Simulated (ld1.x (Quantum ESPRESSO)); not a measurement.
**Varying the PAW potential for californium**

Base potential:

```json
{"Element": "californium (Cf)", "Generator": "ld1.x (Quantum ESPRESSO) 7.5", "Type": "PAW", "Functional": "LDA (PZ)", "Relativity": "scalar-relativistic", "Frozen core": "[Xe] 4f14 5d10", "Valence charge": "20", "Reference configuration": "5f10 6s2 6p6 6d0 7s1 7p1", "Partial waves": "6s (bound): rcut 1.65, rcutus 2.00 bohr; 7s (bound): rcut 1.65, rcutus 2.00 bohr; 6p (bound): rcut 2.15, rcutus 2.60 bohr; 7p (bound): rcut 2.15, rcutus 2.60 bohr; 6d (bound, empty): rcut 2.10, rcutus 2.70 bohr; 6d channel at 0.35 Ry: rcut 2.10, rcutus 2.70 bohr; 5f (bound): rcut 1.65, rcutus 1.85 bohr; 5f channel at 0.35 Ry: rcut 1.65, rcutus 1.85 bohr", "Local potential": "all-electron potential smoothed inside 2.00 bohr (lloc = -2)", "Core correction": "a·sin(br)/r model core inside 1.35 bohr", "Augmentation charge": "PSQ, inside the norm-conserving radii"}
```

All-electron outer shells of the reference configuration (LDA (PZ), scalar-relativistic, ld1.x):

```csv
shell,level (eV),outermost node (bohr),outermost maximum (bohr)
5p,-263.98,0.37,0.63
5d,-128.27,0.39,0.71
6s,-58.42,0.69,1.18
6p,-26.18,0.79,1.44
5f,-6.04,0.38,0.87
7s,-5.32,1.56,3.17
6d,-2.23,0.94,2.32
7p,-1.74,2.03,4.84
```

Cutoffs, loose and tight: the cutoffs (Ry, on a coarse ladder) from which the occupation-weighted sum of valence levels, in a spherical-Bessel basis at the reference potential, stays within 10 and 1 mRy of its value at 400 Ry. They do not see the model core or the augmentation charge, which bear on the density cutoff. Test errors are all-electron minus pseudo excitation energies from the reference, over the configurations 5f10 6s2 6p6 6d0 7s2 7p0; 5f10 6s2 6p6 6d0 7s1 7p0; 5f10 6s2 6p6 6d0 7s0 7p0; 5f10 6s2 6p6 6d0.5 7s1.5 7p0; 5f9 6s2 6p6 6d1 7s1 7p0; 5f10 6s2 6p6 6d0 7s0 7p2; 5f10 6s2 6p6 6d0 7s1.5 7p0 (two spin-polarised tests are not counted in the largest error). A dash means not determined; rows that change the core or the reference have their own tests. The largest error is taken over the tests solved by every variant that gives reliable tests at all: 5f10 6s2 6p6 6d0 7s0 7p0; 5f10 6s2 6p6 6d0 7s1 7p0; 5f10 6s2 6p6 6d0 7s2 7p0; 5f10 6s2 6p6 6d0.5 7s1.5 7p0.

Cutoffs are not given where the Bessel-basis levels miss the radial ones by over 6 mRy, ghosts where they miss by over 20 mRy; a channel whose overlap is not positive is not tested.

A file whose overlap is not positive is unfit for use, and its test errors describe a broken file.

```csv
change,outcome,"cutoff, loose","cutoff, tight",bound ghosts,largest test error (meV)
base,"generated, overlap not positive",–,–,not determined (overlap not positive),-9.6
"waves 6s (bound): rcut 1.65, rcutus 1.80 bohr; 7s (bound): rcut 1.65, rcutus 1.80 bohr","generated, overlap not positive",–,–,not determined (overlap not positive),-11
functional PBE,"generated, overlap not positive",–,–,not determined (overlap not positive),-9.1
"waves 5f (bound): rcut 1.30, rcutus 1.38 bohr; 5f channel at 0.35 Ry: rcut 1.30, rcutus 1.38 bohr","generated, overlap not positive",–,–,not determined (overlap not positive),-9.3
"wave 5f channel at 0.35 Ry: rcut 1.65, rcutus 1.85 bohr becomes 5f channel at 1.27 Ry: rcut 1.65, rcutus 1.85 bohr","generated, overlap not positive",–,–,not determined (overlap not positive),-9.7
local potential all-electron potential smoothed inside 1.56 bohr (lloc = -2),"generated, overlap not positive",–,–,not determined (overlap not positive),-9.8
"augmentation GAUSS, radius 1.80 bohr","generated, overlap not positive",–,–,not determined (overlap not positive),-12
"waves 6d (bound): rcut 1.68, rcutus 1.78 bohr; 6d channel at 0.35 Ry: rcut 1.68, rcutus 1.78 bohr","generated, overlap not positive",–,–,not determined (overlap not positive),-9.6
"core correction a·sin(br)/r model core, default radius (ld1.x builds one for every PAW set, though the input has nlcc=.false.)","generated, overlap not positive",–,–,not determined (overlap not positive),-9.9
local potential all-electron potential smoothed inside 2.20 bohr (lloc = -2),"generated, overlap not positive",–,–,not determined (overlap not positive),-10
```

Task: What comes out with this change to the base: reference 5f10 6s2 6p6 6d0 7s2 7p0?

Result: outcome: generated, overlap not positive; bound ghosts: not determined (overlap not positive); largest test error (meV): -51. A file whose overlap is not positive is unfit for use, and its test errors describe a broken file.

Task: What comes out with this change to the base: all radii but the core radius scaled by about 1.16 (s 2.32, p 3.02, d 3.14, f 2.14 bohr, rcut 1.92/2.50/2.44/1.92); local potential all-electron potential smoothed inside 2.32 bohr (lloc = -2)?

Result: outcome: generated; cutoff, loose: 30 Ry; cutoff, tight: 50 Ry; bound ghosts: none; largest test error (meV): +27.

Task: What comes out with this change to the base: waves 6p (bound): rcut 2.10, rcutus 2.22 bohr; 7p (bound): rcut 2.10, rcutus 2.22 bohr?

Result: outcome: generated, overlap not positive; bound ghosts: not determined (overlap not positive); largest test error (meV): -4.8. A file whose overlap is not positive is unfit for use, and its test errors describe a broken file.

Cost: 13 timed runs behind this took 5.1 to 11 s of wall time each (median 7.9 s), on one thread (processor not recorded).
